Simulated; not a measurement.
Reactions of `O[Si]1(Cl)CN1`.

Calculated with an electronic-structure code (gas phase, PBE0-D4/def2-TZVP geometries, no zero-point term in ΔE). CCSD(T)/CBS is the MP2 limit (def2-TZVPP, def2-QZVPP) plus CCSD(T) − MP2 in def2-TZVPP, frozen cores. This one scheme is used for every species, atoms too. No spin–orbit coupling; open shells (•) take unrestricted orbitals. Spin–orbit coupling would lower the free atoms: a little for C, Cl, O, Si. Bonds to Se are less sure, by a few kJ/mol each and by 10 to 20 or more in all where they break to atoms, as the def2 sets lack core-valence functions. Scalar relativity is left out up to krypton. One conformer a species, not always the lowest.

| reaction | MP2/CBS(def2) (eV) | CCSD(T)/CBS(def2) (eV) |
| --- | --- | --- |
| `O[Si]1(Cl)CN1` + CH₄ → `C[Si]1(Cl)CN1` + H₂O | 1.00 | 1.00 |
| `O[Si]1(Cl)CN1` + H₂ → `O[SiH]1CN1` + HCl | 0.88 | 0.79 |
| `O[Si]1(Cl)CN1` + `[OH][AlH2]` → `O[Si]1([O][AlH2])CN1` + HCl | -0.26 | -0.31 |
| `O[Si]1(Cl)CN1` + BH₃ → `B[Si]1(O)CN1` + HCl | 1.32 | 1.20 |
| `O[Si]1(Cl)CN1` + H₂ → `Cl[SiH]1CN1` + H₂O | 0.88 | 0.82 |
| `O[Si]1(Cl)CN1` + NH₃ → `N[Si]1(O)CN1` + HCl | 0.41 | 0.37 |
| `O[Si]1(Cl)CN1` → C• + Cl• + 4 H• + N• + O• + Si• | 35.92 | 34.91 |
| `O[Si]1(Cl)CN1` + H₂Se → `O[Si]1([SeH])CN1` + HCl | 0.34 | 0.36 |
| `O[Si]1(Cl)CN1` + SiH₄ → `[SiH3][Si]1(Cl)CN1` + H₂O | 0.99 | 0.95 |

Largest T1 diagnostic: 0.014, for `B[Si]1(O)CN1`.

Wall times of runs on species here (2 to 12 atoms): PBE0-D4/def2-TZVPP single point (18 runs), 0.05 to 4.4 s each; CCSD(T)/def2-TZVPP single point (18 runs), 0.1 s to 4.5 min each. They ran on 2 to 4 threads of various AMD EPYC, Arm Neoverse and Intel Xeon processors (where recorded). Some hosts were shared with other jobs. The program was a development build.
